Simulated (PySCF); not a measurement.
Question: What does the PBE0-D3(BJ)/def2-SVP structure of `F[C@H]1C[P@@H](=[Te])C1` look like in three dimensions?

Answer: 
```xyz
12
C3H6FPTe angstrom
F     -2.011    0.340   -0.114
C     -0.876   -0.416   -0.173
C      0.050   -0.072   -1.345
P      1.503   -0.388   -0.238
Te     3.492    0.813   -0.248
C      0.115   -0.159    0.969
H     -1.175   -1.478   -0.204
H      0.023    1.011   -1.541
H     -0.046   -0.628   -2.286
H      1.634   -1.803   -0.294
H      0.100    0.905    1.250
H      0.069   -0.788    1.867
```

Any rigid rotation of these coordinates is as good. Atoms count from 1 in this order. P4 (phosphorus bonded to 2 C, Te and H) has angles from 77.3° to 125.5°. The 4-membered ring C2–C3–P4–C6 has internal angles of 77.3° to 98.1°; it is puckered, 0.14 Å rms from its mean plane, widest ring torsion 22°.

Bonds between heavy atoms (Å): F1–C2 1.365, C2–C3 1.533, C3–P4 1.853, P4=Te5 2.323, P4–C6 1.854, C2–C6 1.533.

Method: PySCF, PBE0-D3(BJ)/def2-SVP geometry optimisation, gas phase, def2 core potentials past Kr.

Point group: Cs (tolerance 0.08 Å). Not checked by PBE0-D3(BJ)/def2-SVP frequencies. One conformer, not necessarily the lowest (F1–C2–C3–P4 143°, C2–C3–P4–Te5 -143°, C3–P4–C6–C2 18°, F1–C2–C6–P4 -143°).

Cost: the PBE0-D3(BJ)/def2-SVP geometry optimisation behind this (12 atoms in its input) took 2.1 min (wall time) on one thread of Arm Neoverse N1, with a peak memory of 0.53 GiB. The host was shared with other jobs, which can slow a run.
